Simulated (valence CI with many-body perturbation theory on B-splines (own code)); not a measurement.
# E1 line list for Ds LXXX

Method: configuration interaction combined with many-body perturbation theory (CI+MBPT): three valence electrons over a frozen Dirac-Fock core [Ar] 3d10, a basis of 11 s, 11 p, 10 d, 8 f, 5 g, 2 h functions for each j, with the one-electron correlation potential Σ1 (screened to all orders), the two-electron term Σ2, the three-electron term Σ3, Breit, model QED; selected single and double excitations, second order for the rest, scaled by the run's own slope (own B-spline code, finite nucleus).

The last digits are not significant, and no measured levels were compared; by estimate large intervals hold to a few tenths of a per cent, small ones and those within an open d or f shell to about a per cent.

Lines 151 to 200 of 600 in falling wavelength, among levels below 25536 × 10³ cm⁻¹, chosen from the strongest by gf and those to the six lowest levels. Wavelengths and rates use the calculated energies. Electric multipoles are in the length gauge, E1 and E2 with the static RPA response of the core. Weak lines are less certain than strong ones. Lines between different terms over intervals too small for the method are left out, as are lines whose strength nearly cancels. Where a level lies close to another of its J and parity, the split of strength between their lines is uncertain. The highest levels of a list are the least certain.

Levels are named by their leading jj configuration (3d3/2^4 stands for four electrons in 3d with j = 3/2), which in mixed levels can hold well under half, so a name can repeat and another be missing. Letters in brackets count levels of one name in rising energy.

```csv
λ vac (Å),Upper,Lower,A (s⁻¹),S (a.u.)
29.00,(4s 4p3/2 4d5/2) J=3/2 [a],(4s 4p3/2^2) J=3/2,7.99e+11,3.85e-02
28.96,(4s 4d5/2^2) J=5/2,(4s 4p3/2 4d5/2) J=3/2 [b],7.56e+11,5.44e-02
28.69,(4p1/2 4d3/2 4d5/2) J=7/2,(4p1/2 4p3/2 4d3/2) J=7/2,4.15e+11,3.87e-02
28.58,(4s 4d5/2^2) J=9/2,(4s 4p3/2 4d5/2) J=7/2 [b],1.18e+12,1.36e-01
28.56,(4p1/2 4d3/2 4f5/2) J=3/2,(4p1/2 4d3/2^2) J=3/2,4.71e+11,2.17e-02
28.56,(4p1/2 4d3/2 4d5/2) J=9/2,(4p1/2 4p3/2 4d3/2) J=7/2,2.46e+11,2.83e-02
28.54,(4s 4d5/2 4f5/2) J=9/2 [b],(4s 4p3/2 4f5/2) J=7/2 [b],2.78e+12,3.18e-01
28.53,(4s 4d3/2 4d5/2) J=5/2 [b],(4s 4p3/2 4d3/2) J=5/2 [b],6.38e+11,4.39e-02
28.52,(4s 4d5/2^2) J=3/2,(4s 4p3/2 4d5/2) J=5/2 [b],5.58e+11,2.55e-02
28.51,(4s 4d5/2^2) J=7/2,(4s 4p3/2 4d5/2) J=5/2 [b],3.24e+12,2.97e-01
28.50,(4p1/2 4d5/2^2) J=3/2,(4p1/2 4p3/2 4d5/2) J=1/2,7.90e+11,3.61e-02
28.47,(4p1/2 4d5/2^2) J=5/2,(4p1/2 4p3/2 4d5/2) J=3/2 [b],1.06e+12,7.23e-02
28.47,(4s 4d5/2 4f5/2) J=5/2 [b],(4s 4p3/2 4f5/2) J=3/2 [b],8.69e+11,5.94e-02
28.47,(4s 4d3/2 4d5/2) J=7/2 [a],(4s 4p3/2 4d3/2) J=7/2,3.53e+11,3.21e-02
28.46,(4p1/2 4p3/2 4f5/2) J=5/2 [a],(4p1/2 4p3/2 4d3/2) J=5/2 [b],3.80e+11,2.60e-02
28.42,(4p1/2 4d5/2^2) J=7/2,(4p1/2 4p3/2 4d5/2) J=7/2 [b],1.67e+11,1.51e-02
28.36,(4p1/2 4d5/2^2) J=7/2,(4p1/2 4p3/2 4d5/2) J=5/2 [b],3.12e+12,2.81e-01
28.34,(4s 4d5/2 4f5/2) J=7/2 [b],(4s 4p3/2 4f5/2) J=5/2 [b],1.78e+12,1.60e-01
28.32,(4p1/2 4d5/2^2) J=9/2,(4p1/2 4p3/2 4d5/2) J=7/2 [b],2.84e+12,3.18e-01
28.22,(4s 4d5/2 4f5/2) J=3/2 [b],(4s 4p3/2 4f5/2) J=3/2 [b],6.23e+11,2.76e-02
28.18,(4s 4d5/2^2) J=3/2,(4s 4p3/2 4d5/2) J=3/2 [b],9.87e+11,4.36e-02
28.16,(4s 4d5/2 4f5/2) J=11/2,(4s 4d3/2 4d5/2) J=9/2,3.00e+12,3.97e-01
28.13,(4s 4d3/2 4d5/2) J=5/2 [b],(4s 4p3/2 4d3/2) J=3/2 [b],2.53e+11,1.66e-02
28.10,(4s 4p1/2 4d5/2) J=5/2 [a],(4s 4p1/2 4p3/2) J=5/2,5.94e+10,3.90e-03
28.08,(4p1/2 4p3/2 4d5/2) J=5/2 [a],(4p1/2 4p3/2^2) J=5/2,1.02e+12,6.69e-02
28.06,(4p1/2 4p3/2 4d5/2) J=3/2 [a],(4p1/2 4p3/2^2) J=3/2,1.08e+12,4.71e-02
28.04,(4p1/2 4d5/2^2) J=5/2,(4p1/2 4p3/2 4d5/2) J=7/2 [b],4.41e+11,2.88e-02
28.03,(4s 4d5/2 4f5/2) J=5/2 [b],(4s 4p3/2 4f5/2) J=5/2 [b],4.54e+11,2.96e-02
28.00,(4s 4d5/2^2) J=5/2,(4s 4p3/2 4d5/2) J=7/2 [b],2.05e+11,1.33e-02
27.99,(4p1/2 4d5/2^2) J=3/2,(4p1/2 4p3/2 4d5/2) J=5/2 [b],2.98e+11,1.29e-02
27.99,(4p1/2 4d3/2 4d5/2) J=5/2 [a],(4p1/2 4p3/2 4d3/2) J=3/2 [a],3.76e+11,2.44e-02
27.96,(4s 4d5/2 4f7/2) J=9/2,(4s 4p3/2 4f7/2) J=7/2 [a],7.74e+11,8.35e-02
27.95,(4s 4d5/2 4f7/2) J=9/2,(4s 4p3/2 4f7/2) J=9/2 [a],1.06e+12,1.14e-01
27.93,(4s 4d3/2 4d5/2) J=1/2,(4s 4p3/2 4d3/2) J=1/2 [b],1.57e+12,3.37e-02
27.93,(4p1/2 4d3/2 4d5/2) J=7/2,(4p1/2 4p3/2 4d3/2) J=5/2 [a],4.66e+11,4.00e-02
27.91,(4s 4p1/2 4d5/2) J=3/2,(4s 4p1/2 4p3/2) J=1/2,1.53e+12,6.58e-02
27.90,(4s 4d5/2 4f7/2) J=13/2,(4s 4p3/2 4f7/2) J=11/2,1.88e+12,2.81e-01
27.86,(4s 4p1/2 4d5/2) J=5/2 [b],(4s 4p1/2 4p3/2) J=3/2 [b],1.53e+12,9.78e-02
27.85,(4s 4d3/2 4f5/2) J=5/2 [a],(4s 4d3/2^2) J=5/2,3.30e+11,2.11e-02
27.81,(4s 4d5/2 4f5/2) J=1/2 [b],(4s 4p3/2 4f5/2) J=3/2 [b],2.22e+12,4.72e-02
27.80,(4s 4d3/2 4d5/2) J=5/2 [a],(4s 4p3/2 4d3/2) J=5/2 [a],6.68e+11,4.25e-02
27.79,(4s 4d5/2 4f5/2) J=9/2 [a],(4s 4p3/2 4f5/2) J=7/2 [a],2.26e+12,2.39e-01
27.79,(4s 4d5/2 4f5/2) J=3/2 [b],(4s 4p3/2 4f5/2) J=5/2 [b],7.55e+11,3.20e-02
27.77,(4s 4d5/2^2) J=3/2,(4s 4p3/2 4d5/2) J=1/2,1.18e+12,4.97e-02
27.73,(4s 4p1/2 4f5/2) J=5/2 [b],(4s 4p1/2 4d3/2) J=3/2 [b],9.59e+11,6.06e-02
27.72,(4s 4d5/2^2) J=9/2,(4s 4p3/2 4d5/2) J=7/2 [a],2.19e+12,2.31e-01
27.72,(4p1/2 4d3/2 4d5/2) J=5/2 [a],(4p1/2 4p3/2 4d3/2) J=5/2 [a],8.62e+11,5.44e-02
27.71,(4s 4p1/2 4d5/2) J=3/2,(4s 4p1/2 4p3/2) J=3/2 [b],4.45e+11,1.87e-02
27.70,(4s 4d3/2 4d5/2) J=3/2 [b],(4s 4p3/2 4d3/2) J=3/2 [b],1.32e+12,5.54e-02
27.69,(4p1/2 4d3/2 4d5/2) J=3/2 [a],(4p1/2 4p3/2 4d3/2) J=1/2 [a],4.13e+11,1.73e-02
```

Cost: the run behind this took 1.8 min (wall time) on one thread of Arm Neoverse V1. The host was shared with other jobs.
